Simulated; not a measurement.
Program: an electronic-structure code.

Input:

```yaml
crystal:
  periodic: [false, false, false]
  atoms:
    - { symbol: "N", position_ang: [-1.132112, 1.457699, 0.205336] }
    - { symbol: C, position_ang: [0.032711, 0.809088, -0.356523] }
    - { symbol: "N", position_ang: [0.50632, -0.237714, 0.509744] }
    - { symbol: Al, position_ang: [0.801255, -1.958143, 0.164248] }
    - { symbol: H, position_ang: [-1.374682, 2.293834, -0.321928] }
    - { symbol: H, position_ang: [-1.936986, 0.83357, 0.176021] }
    - { symbol: H, position_ang: [0.800463, 1.596318, -0.492527] }
    - { symbol: H, position_ang: [-0.125063, 0.36267, -1.36228] }
    - { symbol: H, position_ang: [0.646267, 0.124256, 1.451004] }
    - { symbol: H, position_ang: [0.495077, -2.4836, -1.303992] }
    - { symbol: H, position_ang: [1.352148, -2.854979, 1.351697] }
magnetization:
  spin_polarized: true
  initial_magnetization: 1
basis:
  gaussian: { orbitals: def2-SVP }
hamiltonian:
  xc: pbe0
neb:
  order_check: false
  images: 5
  f_tol: 0.03
  max_iterations: 8
  initial_path: linear
  final_atoms:
    - { symbol: "N", position_ang: [-1.22824223, 1.45937311, -0.22882085] }
    - { symbol: C, position_ang: [0.04560551, 0.83895794, -0.49160143] }
    - { symbol: "N", position_ang: [0.50033642, -0.16282487, 0.45649757] }
    - { symbol: Al, position_ang: [0.73801652, -1.91230492, 0.21599063] }
    - { symbol: H, position_ang: [-1.20278066, 1.98304188, 0.64471534] }
    - { symbol: H, position_ang: [-1.94905873, 0.7476184, -0.11751573] }
    - { symbol: H, position_ang: [0.79278042, 1.64969432, -0.57780216] }
    - { symbol: H, position_ang: [-0.00459184, 0.36107499, -1.48484868] }
    - { symbol: H, position_ang: [0.70868196, 0.24486911, 1.365728] }
    - { symbol: H, position_ang: [0.40881628, -2.50974793, -1.21772549] }
    - { symbol: H, position_ang: [1.25583435, -2.75675304, 1.45618278] }
```

Command:

```bash
$ dft run input.yaml --threads 2 --pin off --max-ram 3072MiB --backend cpu --events-out ev --progress --plain --runs-dir out
```

**Question.** What does the program answer?

**Answer.** The input was rejected before any iteration.

```
Error: a molecule whose nuclei and cores have a total charge of 40 cannot have a net charge of 0 together with 1 unpaired electrons
```

Timing: a run of the PBE0/def2-SVP path search behind this (11 atoms in its input) lasted 0.02 s of wall time on 2 threads of Arm Neoverse V1. The host was shared with other jobs. The program was a development build.
